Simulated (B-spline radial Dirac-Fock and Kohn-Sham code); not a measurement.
# Electron momentum distribution of Pu³⁵⁺: Compton profiles

System: the Pu³⁵⁺ ion, 1s2 2s2 2p6 3s2 3p6 3d10 4s2 4p6 4d10 4f13.

These are calculated numbers from a radial finite-basis atomic code; the model is the impulse approximation on Dirac-Fock densities. pz is in atomic units of momentum; subshell profiles are per electron, for a selection of subshells; open shells are spread over both j values by their weights.

```csv
pz,J total,J 1s1/2,J 3d3/2,J 4p1/2,J 4f7/2
0,2.484,0.00718,0.0236,0.0682,0.0432
0.6,2.478,0.00718,0.0236,0.0682,0.0432
0.8,2.473,0.00718,0.0236,0.0682,0.0432
1,2.468,0.00718,0.0236,0.0682,0.0432
1.2,2.460,0.00718,0.0236,0.0681,0.0432
1.4,2.452,0.00718,0.0236,0.0680,0.0432
1.6,2.442,0.00717,0.0236,0.0678,0.0432
1.8,2.430,0.00717,0.0236,0.0675,0.0432
2,2.417,0.00717,0.0236,0.0672,0.0432
2.5,2.378,0.00717,0.0236,0.0658,0.0431
3,2.329,0.00716,0.0236,0.0637,0.0431
4,2.200,0.00715,0.0236,0.0567,0.0429
5,2.032,0.00713,0.0235,0.0468,0.0421
7,1.622,0.00709,0.0233,0.0251,0.0376
10,1.057,0.00700,0.0222,0.00748,0.0249
15,0.5429,0.00678,0.0174,0.00495,0.00824
20,0.3134,0.00649,0.0113,0.00292,0.00232
30,0.1275,0.00577,0.00344,0.000397,0.000193
40,0.06175,0.00494,0.000935,0.000288,2.12e-05
60,0.02047,0.00335,8.49e-05,0.000157,< 1e-6
100,0.004927,0.00138,2.29e-06,2.30e-05,< 1e-6
```

J(0) = 2.484. The 4d5/2 subshell gives the largest part, 14 %.

Mean momentum ⟨p⟩ by subshell (a.u.): 1s1/2 116, 2s1/2 41.2, 2p1/2 53.4, 2p3/2 42.4, 3s1/2 20.4, 3p1/2 24.3, 3p3/2 21.0, 3d3/2 25.2, 3d5/2 24.2, 4s1/2 11.1, 4p1/2 12.5, 4p3/2 11.2, 4d3/2 12.7, 4d5/2 12.3, 4f5/2 13.6, 4f7/2 13.5.
